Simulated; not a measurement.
## Nudged elastic band run: CHFInN

Input file:

```yaml
crystal:
  periodic: [false, false, false]
  atoms:
    - { symbol: "N", position_ang: [1.009667, -1.79254, 1.552371] }
    - { symbol: C, position_ang: [0.579185, -0.969277, 0.853327] }
    - { symbol: In, position_ang: [-0.167001, 0.57305, -0.412229] }
    - { symbol: F, position_ang: [-1.796722, -0.026205, -1.321111] }
    - { symbol: H, position_ang: [0.424671, 2.141272, -0.713758] }
basis:
  gaussian: { orbitals: def2-SVP }
hamiltonian:
  xc: b3lyp
neb:
  order_check: false
  images: 7
  f_tol: 0.05
  max_iterations: 54
  final_atoms:
    - { symbol: "N", position_ang: [1.42275076, -1.53484217, 1.73330744] }
    - { symbol: C, position_ang: [0.81311658, -0.89310368, 0.98851104] }
    - { symbol: In, position_ang: [-1.71688181, 1.91918766, -2.17295149] }
    - { symbol: F, position_ang: [-0.7041917, 0.71935272, -0.87242906] }
    - { symbol: H, position_ang: [0.23500617, -0.28429454, 0.28216206] }
  initial_path:
    images:
      - { positions_ang: [[1.009667, -1.79254, 1.552371], [0.579185, -0.969277, 0.853327], [-0.167001, 0.57305, -0.412229], [-1.796722, -0.026205, -1.321111], [0.424671, 2.141272, -0.713758]] }
      - { positions_ang: [[0.98931011, -1.64871002, 1.46819079], [0.54040361, -0.81872058, 0.76615476], [-0.22439975, 0.62513982, -0.50691999], [-1.7382535, -0.06555575, -1.25221951], [0.48273953, 1.83414653, -0.51660606]] }
      - { positions_ang: [[0.96895322, -1.50488004, 1.38401058], [0.50162222, -0.66816415, 0.67898253], [-0.2817985, 0.67722963, -0.60161097], [-1.67978499, -0.10490651, -1.18332802], [0.54080805, 1.52702107, -0.31945412]] }
      - { positions_ang: [[0.94859633, -1.36105006, 1.29983038], [0.46284083, -0.51760773, 0.59181029], [-0.33919725, 0.72931945, -0.69630196], [-1.62131649, -0.14425726, -1.11443653], [0.59887658, 1.2198956, -0.12230218]] }
      - { positions_ang: [[0.92823944, -1.21722007, 1.21565017], [0.42405944, -0.3670513, 0.50463805], [-0.39659599, 0.78140926, -0.79099295], [-1.56284799, -0.18360801, -1.04554504], [0.65694511, 0.91277013, 0.07484976]] }
      - { positions_ang: [[1.05186727, -1.2966256, 1.34506449], [0.52132372, -0.4985644, 0.6256063], [-0.72666745, 1.06585386, -1.13648258], [-1.34818391, 0.04213217, -1.00226604], [0.55146037, 0.61350396, 0.12667784]] }
      - { positions_ang: [[1.1754951, -1.37603112, 1.47447881], [0.61858801, -0.63007749, 0.74657455], [-1.0567389, 1.35029846, -1.48197222], [-1.13351984, 0.26787236, -0.95898705], [0.44597564, 0.3142378, 0.17850591]] }
      - { positions_ang: [[1.29912293, -1.45543665, 1.60389312], [0.71585229, -0.76159058, 0.8675428], [-1.38681036, 1.63474306, -1.82746185], [-0.91885577, 0.49361254, -0.91570806], [0.3404909, 0.01497163, 0.23033399]] }
      - { positions_ang: [[1.42275076, -1.53484217, 1.73330744], [0.81311658, -0.89310368, 0.98851104], [-1.71688181, 1.91918766, -2.17295149], [-0.7041917, 0.71935272, -0.87242906], [0.23500617, -0.28429454, 0.28216206]] }
```

Run as:

```bash
$ dft run input.yaml --threads 1 --pin off --max-ram 2048MiB --backend cpu --events-out ev --progress --plain --runs-dir out
```

Output, in part (warnings, iteration lines, the closing report on the highest movable image, with atoms numbered from 0):

```
NEB end point (image 0): max|allowed force component| = 1.887e-2 eV/Å (the criterion of neb.relax_end_points is 1.000e-2)
NEB end point (image 8): max|allowed force component| = 1.095e-2 eV/Å (the criterion of neb.relax_end_points is 1.000e-2)
NEB iter   1: max|band force component| = 1.481e2 eV/Å  barrier→ = 31.0202 eV  barrier← = 32.4028 eV  Δτ_max = 0.1976 Å  (237 SCF iters)
NEB iter   2: max|band force component| = 9.849e1 eV/Å  barrier→ = 19.0566 eV  barrier← = 20.4392 eV  Δτ_max = 0.2000 Å  (245 SCF iters)
NEB iter   3: max|band force component| = 4.508e1 eV/Å  barrier→ = 7.3896 eV  barrier← = 8.7721 eV  Δτ_max = 0.1994 Å  (236 SCF iters)
NEB iter   4: max|band force component| = 2.199e1 eV/Å  barrier→ = 2.6323 eV  barrier← = 4.0149 eV  Δτ_max = 0.2000 Å  (236 SCF iters)
NEB iter   5: max|band force component| = 1.126e1 eV/Å  barrier→ = 2.3064 eV  barrier← = 3.6890 eV  Δτ_max = 0.2000 Å  (221 SCF iters)
NEB iter   6: max|band force component| = 5.448e0 eV/Å  barrier→ = 1.6327 eV  barrier← = 3.0153 eV  Δτ_max = 0.2000 Å  (232 SCF iters)
NEB iter   7: max|band force component| = 1.394e1 eV/Å  barrier→ = 2.5372 eV  barrier← = 3.9198 eV  Δτ_max = 0.1016 Å  (227 SCF iters)
NEB iter   8: max|band force component| = 4.609e0 eV/Å  barrier→ = 1.5886 eV  barrier← = 2.9712 eV  Δτ_max = 0.1042 Å  (213 SCF iters)
NEB iter   9: max|band force component| = 2.193e0 eV/Å  barrier→ = 1.4628 eV  barrier← = 2.8454 eV  Δτ_max = 0.1969 Å  (205 SCF iters)
NEB iter  10: max|band force component| = 2.525e0 eV/Å  barrier→ = 1.4789 eV  barrier← = 2.8615 eV  Δτ_max = 0.1043 Å  (230 SCF iters)
NEB iter  11: max|band force component| = 1.737e0 eV/Å  barrier→ = 1.4758 eV  barrier← = 2.8584 eV  Δτ_max = 0.0996 Å  (212 SCF iters)
NEB iter  12: max|band force component| = 1.580e0 eV/Å  barrier→ = 1.4629 eV  barrier← = 2.8454 eV  Δτ_max = 0.1003 Å  (214 SCF iters)
NEB iter  13: max|band force component| = 2.457e0 eV/Å  barrier→ = 1.5554 eV  barrier← = 2.9380 eV  Δτ_max = 0.0499 Å  (210 SCF iters)
NEB iter  14: max|band force component| = 9.178e-1 eV/Å  barrier→ = 1.5333 eV  barrier← = 2.9159 eV  Δτ_max = 0.1000 Å  (203 SCF iters)
NEB iter  15: max|band force component| = 6.642e-1 eV/Å  barrier→ = 1.6628 eV  barrier← = 3.0454 eV  Δτ_max = 0.1006 Å  (205 SCF iters)
NEB iter  16: max|band force component| = 6.332e-1 eV/Å  barrier→ = 1.6017 eV  barrier← = 2.9843 eV  Δτ_max = 0.0999 Å  (206 SCF iters)
NEB iter  17: max|band force component| = 6.306e-1 eV/Å  barrier→ = 1.6041 eV  barrier← = 2.9867 eV  Δτ_max = 0.0499 Å  (188 SCF iters)
NEB iter  18: max|band force component| = 1.489e0 eV/Å  barrier→ = 1.5757 eV  barrier← = 2.9583 eV  CI = image 2  Δτ_max = 0.0250 Å  (216 SCF iters)
NEB iter  19: max|band force component| = 1.616e0 eV/Å  barrier→ = 1.6595 eV  barrier← = 3.0421 eV  CI = image 2  Δτ_max = 0.0501 Å  (208 SCF iters)
NEB iter  20: max|band force component| = 1.731e0 eV/Å  barrier→ = 1.8210 eV  barrier← = 3.2036 eV  CI = image 2  Δτ_max = 0.1001 Å  (213 SCF iters)
NEB iter  21: max|band force component| = 1.578e0 eV/Å  barrier→ = 2.0585 eV  barrier← = 3.4411 eV  CI = image 2  Δτ_max = 0.2000 Å  (213 SCF iters)
NEB iter  22: max|band force component| = 5.557e-1 eV/Å  barrier→ = 2.2431 eV  barrier← = 3.6257 eV  CI = image 2  Δτ_max = 0.2000 Å  (215 SCF iters)
NEB iter  23: max|band force component| = 1.210e0 eV/Å  barrier→ = 2.2461 eV  barrier← = 3.6287 eV  CI = image 2  Δτ_max = 0.0985 Å  (216 SCF iters)
NEB iter  24: max|band force component| = 5.551e-1 eV/Å  barrier→ = 2.2431 eV  barrier← = 3.6257 eV  CI = image 2  Δτ_max = 0.1014 Å  (208 SCF iters)
NEB iter  25: max|band force component| = 1.899e0 eV/Å  barrier→ = 2.2368 eV  barrier← = 3.6194 eV  CI = image 2  Δτ_max = 0.0507 Å  (213 SCF iters)
NEB iter  26: max|band force component| = 6.273e-1 eV/Å  barrier→ = 2.2305 eV  barrier← = 3.6131 eV  CI = image 2  Δτ_max = 0.0773 Å  (214 SCF iters)
NEB iter  27: max|band force component| = 5.860e-1 eV/Å  barrier→ = 2.2262 eV  barrier← = 3.6088 eV  CI = image 2  Δτ_max = 0.0590 Å  (213 SCF iters)
NEB iter  28: max|band force component| = 4.303e-1 eV/Å  barrier→ = 2.2251 eV  barrier← = 3.6076 eV  CI = image 2  Δτ_max = 0.0595 Å  (206 SCF iters)
NEB iter  29: max|band force component| = 1.058e-1 eV/Å  barrier→ = 2.2251 eV  barrier← = 3.6077 eV  CI = image 2  Δτ_max = 0.0602 Å  (209 SCF iters)
NEB iter  30: max|band force component| = 2.057e-2 eV/Å  barrier→ = 2.2251 eV  barrier← = 3.6077 eV  CI = image 2  Δτ_max = 0.0000 Å  (375 SCF iters)
Total energy: -10428.91142312 eV, -383.2554258295 hartree
Atom 0 at     1.451969    -0.628149     1.335510 Å, force    -0.001317     0.003333    -0.002526 eV/Å
Atom 1 at     0.470687    -0.991505     0.787382 Å, force     0.001396    -0.004074     0.002932 eV/Å
Atom 2 at    -0.558389     0.695286    -0.757608 Å, force    -0.000932     0.004448    -0.002768 eV/Å
Atom 3 at    -2.176630     0.134997    -1.679806 Å, force     0.000717    -0.000574     0.000794 eV/Å
Atom 4 at     0.862163     0.715670     0.273123 Å, force     0.000136    -0.003132     0.001567 eV/Å
Dipole moment:    -0.066363     0.651520    -0.354266 e Å
```

The forces met the threshold. Neighbouring images differ by up to 1.7 eV, so the band resolves the path poorly. A vibrational analysis at the climbing image gives one clearly imaginary mode, 985i cm⁻¹: a first-order saddle point. The orbitals stay closed-shell, which can raise the energy where a bond breaks towards radicals; this wasn't checked here.

Final band (atoms are numbered from 1 in the order of the input):

```json
{"image": "0", "path coordinate (Å)": "0.00", "energy (eV)": "0.00", "C2–In3 (Å)": "2.13", "In3–H5 (Å)": "1.70", "C2–H5 (Å)": "3.49"}
{"image": "1", "path coordinate (Å)": "1.22", "energy (eV)": "0.50", "C2–In3 (Å)": "2.15", "In3–H5 (Å)": "1.68", "C2–H5 (Å)": "2.84"}
{"image": "2", "path coordinate (Å)": "2.44", "energy (eV)": "2.23", "C2–In3 (Å)": "2.51", "In3–H5 (Å)": "1.76", "C2–H5 (Å)": "1.83"}
{"image": "3", "path coordinate (Å)": "3.31", "energy (eV)": "0.61", "C2–In3 (Å)": "2.87", "In3–H5 (Å)": "2.08", "C2–H5 (Å)": "1.13"}
{"image": "4", "path coordinate (Å)": "4.18", "energy (eV)": "-0.80", "C2–In3 (Å)": "3.73", "In3–H5 (Å)": "2.77", "C2–H5 (Å)": "1.08"}
{"image": "5", "path coordinate (Å)": "5.04", "energy (eV)": "-0.88", "C2–In3 (Å)": "4.73", "In3–H5 (Å)": "3.77", "C2–H5 (Å)": "1.08"}
{"image": "6", "path coordinate (Å)": "5.91", "energy (eV)": "-0.97", "C2–In3 (Å)": "5.05", "In3–H5 (Å)": "3.98", "C2–H5 (Å)": "1.08"}
{"image": "7", "path coordinate (Å)": "6.78", "energy (eV)": "-1.26", "C2–In3 (Å)": "4.92", "In3–H5 (Å)": "3.85", "C2–H5 (Å)": "1.09"}
{"image": "8", "path coordinate (Å)": "7.65", "energy (eV)": "-1.38", "C2–In3 (Å)": "4.93", "In3–H5 (Å)": "3.83", "C2–H5 (Å)": "1.10"}
```

The run took 9.3 min on 1 thread of Arm Neoverse V2, on a shared host, peak memory 0.25 GiB.
